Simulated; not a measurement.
Consider the redistribution: `OB(O)O[SiH3]` + `C[O][Al]([F])[O][SiH3]` → `COB(O)O[SiH3]` + `[OH][Al]([F])[O][SiH3]`.

Gas-phase electronic energies from the program, PBE0-D4/def2-TZVP geometries. CCSD(T)/CBS adds triple-zeta CCSD(T) − MP2 to the extrapolated MP2 energy (def2 sets, frozen cores). Functionals use def2-TZVPP. B3LYP here is the variant with VWN-RPA as its local correlation; programs differ in this. Each species was taken in one conformer, which may not be the lowest.

`OB(O)O[SiH3]`:

```xyz
10

O     0.575   -1.119   -1.143
B     0.775   -0.681    0.134
O     1.755   -1.248    0.899
O    -0.010    0.320    0.629
Si   -1.243    1.157   -0.084
H     1.179   -1.823   -1.390
H     1.800   -0.858    1.775
H    -0.758    1.886   -1.282
H    -2.346    0.241   -0.466
H    -1.727    2.126    0.928
```

`C[O][Al]([F])[O][SiH3]`:

Z-matrix (Å, degrees):
```
C
O 1 1.400
H 1 1.094 2 109.9
H 1 1.096 2 112.6 3 -120.7
H 1 1.094 2 109.8 3 118.7
Al 2 1.668 1 134.6 3 120.4
O 6 1.669 2 122.3 1 -0.1
F 6 1.638 2 117.9 1 179.9
Si 7 1.626 6 170.0 2 179.1
H 9 1.487 7 109.6 6 -168.2
H 9 1.486 7 110.0 6 72.1
H 9 1.486 7 110.3 6 -48.3
```

`COB(O)O[SiH3]`:

```xyz
13

C     1.055    1.804   -0.180
O     0.523    0.503   -0.214
B    -0.597    0.163    0.499
O    -1.292    1.023    1.297
O    -1.046   -1.117    0.405
Si   -0.456   -2.390   -0.459
H     1.942    1.823   -0.812
H     0.342    2.541   -0.568
H     1.353    2.092    0.835
H    -0.937    1.912    1.327
H    -0.469   -2.094   -1.914
H    -1.347   -3.541   -0.179
H     0.929   -2.720   -0.036
```

`[OH][Al]([F])[O][SiH3]`:

Cartesian coordinates in Å:
```
O 1.501 -0.342 2.350
Al 0.477 -0.920 1.150
F 0.017 -2.489 1.249
O -0.073 0.027 -0.110
Si -0.774 0.644 -1.442
H 1.820 0.558 2.371
H -0.528 -0.241 -2.611
H -2.239 0.777 -1.232
H -0.202 1.986 -1.725
```

```json
{"level": "PBE-D4", "ΔE (kJ/mol)": "6.1", "difference from CCSD(T)/CBS": "0.9"}
{"level": "r2SCAN-D4", "ΔE (kJ/mol)": "6.0", "difference from CCSD(T)/CBS": "0.8"}
{"level": "PBE0-D4", "ΔE (kJ/mol)": "7.5", "difference from CCSD(T)/CBS": "2.3"}
{"level": "B3LYP-D4", "ΔE (kJ/mol)": "8.1", "difference from CCSD(T)/CBS": "2.9"}
{"level": "ωB97M-V", "ΔE (kJ/mol)": "6.6", "difference from CCSD(T)/CBS": "1.4"}
{"level": "r2SCAN", "ΔE (kJ/mol)": "6.2", "difference from CCSD(T)/CBS": "1.0"}
{"level": "PBE0", "ΔE (kJ/mol)": "8.2", "difference from CCSD(T)/CBS": "3.0"}
{"level": "B3LYP", "ΔE (kJ/mol)": "9.3", "difference from CCSD(T)/CBS": "4.1"}
{"level": "HF/def2-TZVPP", "ΔE (kJ/mol)": "13.4", "difference from CCSD(T)/CBS": "8.2"}
{"level": "MP2/def2-TZVPP", "ΔE (kJ/mol)": "5.6", "difference from CCSD(T)/CBS": "0.4"}
{"level": "SCS-MP2/def2-TZVPP", "ΔE (kJ/mol)": "7.0", "difference from CCSD(T)/CBS": "1.8"}
{"level": "CCSD/def2-TZVPP", "ΔE (kJ/mol)": "7.3", "difference from CCSD(T)/CBS": "2.1"}
{"level": "CCSD(T)/def2-TZVPP", "ΔE (kJ/mol)": "5.9", "difference from CCSD(T)/CBS": "0.7"}
{"level": "HF/def2-QZVPP", "ΔE (kJ/mol)": "13.2", "difference from CCSD(T)/CBS": "8.0"}
{"level": "MP2/def2-QZVPP", "ΔE (kJ/mol)": "5.2", "difference from CCSD(T)/CBS": "0.0"}
{"level": "CCSD/CBS(def2)", "ΔE (kJ/mol)": "6.6", "difference from CCSD(T)/CBS": "1.4"}
{"level": "CCSD(T)/CBS", "ΔE (kJ/mol)": "5.2", "difference from CCSD(T)/CBS": "0"}
```

Largest T1 diagnostic among the species: 0.012.

In def2-TZVPP, CCSD(T) changes the Hartree–Fock value by −7.5 kJ/mol (the triples alone add −1.4 kJ/mol) and MP2 changes it by −7.7 kJ/mol.

CCSD(T)/CBS has its own doubt, a few kJ/mol and more with outer-core shells, so smaller differences from it don't rank the levels.

Wall-clock times of runs on species here (9 to 13 atoms): PBE-D4/def2-TZVPP single point (4 runs), 1.8 to 2.5 s each on 2 to 4 threads, plus one NVIDIA H100 GPU for 2 of the runs; B3LYP-D4/def2-TZVPP single point (4 runs), 1.8 to 3.7 s each on 2 to 4 threads, plus one NVIDIA H100 GPU for 2 of the runs; wB97M-V/def2-TZVPP single point (4 runs), 2.4 to 9 s each on 2 to 4 threads, plus one NVIDIA H100 GPU for 2 of the runs; B97M-V/def2-TZVPP single point (2 runs), 6 to 7.5 s each on 4 threads; PBE0-D4/def2-TZVP relaxation (4 runs), 15 to 45 s each on 2 to 4 threads, plus one NVIDIA H100 GPU for 2 of the runs; PBE0-D4/def2-TZVP vibrational analysis (2 runs), 81 s to 1.9 min each on 4 threads. They ran on various AMD EPYC and Arm Neoverse processors. The hosts and some GPUs were shared, and the program was a development build.
